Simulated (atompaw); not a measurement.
**Logarithmic derivatives: gold, PAW (atompaw)**

```
Element                 : Au (Z = 79)
Generator               : atompaw 4.2.0.5
Type                    : PAW
Functional              : LDA (PW92)
Relativity              : scalar-relativistic
Frozen core             : [Kr] 4d10 4f14
Valence charge          : 19
Reference configuration : 5s2 5p6 5d10 6s0 6p1
Partial waves           : 5s (bound); 6s (bound, empty); 5p (bound); 6p (bound); 5d (bound); 5d channel at 0.28 Ry
Local potential         : troulliermartins scheme with l = 3 at 0 Ry, radius 1.80 bohr
Core correction         : smooth core density matched at 1.15 bohr
Augmentation charge     : sinc compensation charge, radius 1.80 bohr; PAW radius 2.10 bohr; waves and projectors: bloechl
```

The phase is arctan(r·u′/u) with u = r·R(r), unwrapped; energies in Ry, scanned from -10 to 5 Ry. A pole is an energy at which the radial function vanishes at the test radius. The pseudo phase is shifted by a multiple of π to meet the all-electron one at the reference energy, and phase errors are pseudo minus all-electron; the curves can meet again beyond the range given. Levels narrower than the energy grid can be missing from the lists of poles.

```tsv
channel	radius (bohr)	reference energy (Ry)	poles, all-electron	poles, pseudo	unbroken range about the reference energy with phases within 0.05 rad	phase error 1 Ry above the reference energy (rad)
s	2.10	-0.56	-8.09, 4.21	-8.09, 3.63	below 4.4	-0.007
p	2.10	-0.15	-4.37	-4.37	the whole range	-0.002
d	2.10	-0.68	0.28	0.28	the whole range	+0.000
```

Phases in the s channel:

```
E (Ry)  all-electron  pseudo
-10.00         1.397   1.396
 -9.52         1.388   1.387
 -9.04         1.374   1.373
 -8.56         1.335   1.334
 -8.08        -1.595  -1.595
 -7.60        -1.729  -1.730
 -7.12        -1.752  -1.753
 -6.64        -1.766  -1.768
 -6.16        -1.780  -1.781
 -5.68        -1.794  -1.795
 -5.20        -1.809  -1.810
 -4.72        -1.827  -1.828
 -4.24        -1.847  -1.849
 -3.76        -1.873  -1.875
 -3.28        -1.905  -1.907
 -2.80        -1.949  -1.950
 -2.32        -2.009  -2.010
 -1.84        -2.098  -2.100
 -1.36        -2.244  -2.245
 -0.88        -2.507  -2.507
 -0.40        -2.998  -2.999
  0.08        -3.641  -3.645
  0.56        -4.082  -4.091
  1.04        -4.317  -4.327
  1.52        -4.449  -4.462
  2.00        -4.533  -4.549
  2.48        -4.591  -4.610
  2.96        -4.635  -4.658
  3.44        -4.669  -4.698
  3.92        -4.697  -4.735
  4.40        -4.722  -4.772
  4.88        -4.744  -4.814
```

The atompaw run behind this took 6.8 s of wall time on one thread (processor not recorded).
